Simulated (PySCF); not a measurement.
Labels have come off several samples. The candidates:

A. SMILES CC(C)[SiH2]C#C[SiH3]
B. `C=C(C)/C([SiH3])=C/[SiH3]`
C. SMILES CC(C)=NCC(F)(F)F

Spectrum 1. 1H NMR (400 MHz, computed): δ 4.37 (d, 2H), 4.25 (s, 3H), 1.25 (d, 6H), 1.07 (m, 1H). 13C{1H} NMR (computed): δ 117.7 (C), 113.9 (C), 20.8 (CH3), 17.0 (CH).

Spectrum 2. 1H NMR (400 MHz, computed): δ 3.61 (m, 2H), 2.24 (s, 3H), 1.79 (s, 3H). 13C{1H} NMR (computed): δ 176.7 (C), 134.8 (C), 56.9 (CH2), 33.7 (CH3), 19.0 (CH3).

Spectrum 3. 1H NMR (400 MHz, computed): δ 6.97 (q, 1H), 5.11 (m, 1H), 4.97 (m, 1H), 4.24 (s, 3H), 4.20 (d, 3H), 1.98 (s, 3H). 13C{1H} NMR (computed): δ 171.7 (C), 164.7 (C), 140.6 (CH), 116.2 (CH2), 25.3 (CH3).

Level of theory: GFN2-xTB structure, σ from GIAO-PBE0/pcSseg-1, in PySCF (no solvent, one computed conformer, equivalent nuclei averaged, no relativistic terms).

Shifts are taken against calculated references (same method and geometry level): TMS for 1H (σref 31.72) and 13C (σref 186.93). Splittings of carbon signals by F and P are missing where no couplings were computed. Where no couplings were computed, multiplicities follow the n + 1 count of equivalent neighbours, and m marks all less simple cases (inequivalent or close neighbours, rings, F or P nearby). Shifts are as computed. Against solution values, carbons near 30 ppm lie about +3 ppm off and those near 130 ppm about +5 ppm (rms about the fit 2.1 ppm; single classes can miss by 10 ppm). Of 1328 compounds with measured shifts, 309 miss one by over three times the rms of a fit or turn the order of signals round; such compounds aren't used in these exercises. Signals without a measured value on file couldn't be tested in this way; 1H shifts scatter by 0.2 ppm about their fit, and single ones miss by 0.5 ppm.

Which spectrum belongs to which compound?

## Answers

1–A, 2–C, 3–B.

- Spectrum 1 (A): 4 13C signals; δC 20.8 is a methyl carbon; δC 117.7 is an alkyne carbon.
- Spectrum 2 (C): 5 13C signals; δC 134.8 is a CF3 carbon; δC 56.9 is an sp3 CH2 bonded to N.
- Spectrum 3 (B): 5 13C signals; δC 164.7 is a fully substituted alkene carbon; δC 140.6 is an alkene CH.

Run times: 3 timed runs behind this (PBE0/pcSseg-1 NMR shielding; inputs of 17 to 19 atoms) took 26 to 38 s of wall time each, on one thread of Arm Neoverse V1 or Arm Neoverse V2. The hosts were shared with other jobs.
